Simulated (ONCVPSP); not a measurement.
## Cutoff test, nickel (Ni), ONCV

* Element: nickel
* Generator: ONCVPSP 4.0.1
* Type: optimised norm-conserving Vanderbilt (ONCV)
* Functional: PBE
* Relativity: scalar-relativistic
* Frozen core: [Ne]
* Valence charge: 18
* Reference configuration: 3s2 3p6 3d8 4s2
* Partial waves: 3s+4s: rc 1.20 bohr, ncon 4, nbas 7, qcut 8.5 1/bohr, 2 projectors; 3p: rc 1.15 bohr, ncon 3, nbas 7, qcut 14.8 1/bohr, 2 projectors, debl 2.8 Ha; 3d: rc 0.85 bohr, ncon 4, nbas 8, qcut 17.9 1/bohr, 2 projectors, debl 3.2 Ha
* Local potential: polynomial inside 0.55 bohr (lpopt 5, dvloc0 6 Ha)
* Core correction: Teter function, fcfact 2.25, rcfact 1.35

Question: For each optimised wave give the share of its norm inside rc, the residual kinetic energy above qcut (Ha) and the cutoffs (Ha) for errors of 10, 1, 0.1 and 0.01 mHa per electron.

Answer:

```
         wave  norm inside rc  residual KE  10 mHa  1 mHa  0.1 mHa  0.01 mHa
           3s           0.937      1.2e-04    17.7   29.1     38.3      86.9
           4s           0.035      6.8e-05     8.6   25.0     34.8      83.1
           3p           0.881      4.2e-09    31.8   39.6     48.4      77.3
p projector 2           0.039      6.0e-10    23.4   33.0     40.5      51.4
           3d           0.491      4.2e-06   101.8  123.2    139.7     153.0
d projector 2           0.057      3.1e-06    91.1  117.3    136.9     152.3
```

The occupied waves need 123 Ha and 140 Ha for 1 and 0.1 mHa.

The ONCVPSP run behind this took 4.2 s (wall time) on one thread (processor not recorded).
